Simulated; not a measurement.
CH₃Cl₃Sn (SMILES [CH3][Sn]([Cl])([Cl])[Cl]), singlet, at a GFN2-xTB geometry (such geometries of metal compounds can be far from the true shape) (all electrons, no relativity), atoms displaced at random by about 0.05 Å a coordinate.

Input for the program:
Input:
```yaml
crystal:
  periodic: [false, false, false]
  atoms:
    - {symbol: C, position_ang: [-2.41873101, -0.36621222, 0.07243313]}
    - {symbol: Sn, position_ang: [-0.05328633, 0.07109966, -0.00279555]}
    - {symbol: Cl, position_ang: [0.78451620, -1.36346214, -1.62264709]}
    - {symbol: Cl, position_ang: [0.37548906, 2.12832133, -0.47897474]}
    - {symbol: Cl, position_ang: [0.85050116, -0.57315173, 1.99030101]}
    - {symbol: H, position_ang: [-2.67879235, -1.45734318, 0.51551768]}
    - {symbol: H, position_ang: [-2.77378152, 0.39858912, 0.77002245]}
    - {symbol: H, position_ang: [-2.79641732, -0.12895117, -0.86885541]}
basis:
  gaussian:
    orbitals: STO-3G
hamiltonian:
  xc: pbe0
relax: {}
```

What does this run give for the total energy at the end of the optimisation, Mulliken (on the basis functions themselves) charges in atom order, number of basis functions, dipole moment?


The total energy at the end of the optimisation is -7369.8406 Eh, the Mulliken (on the basis functions themselves) charges in atom order is C1 -0.42, Sn2 1.18, Cl3 -0.35, Cl4 -0.35, Cl5 -0.35, H6 0.10, H7 0.10, H8 0.10 and the number of basis functions is 62. The dipole moment is 3.55 D.

Roughly what does it cost on one core?

roughly 40 core-seconds.
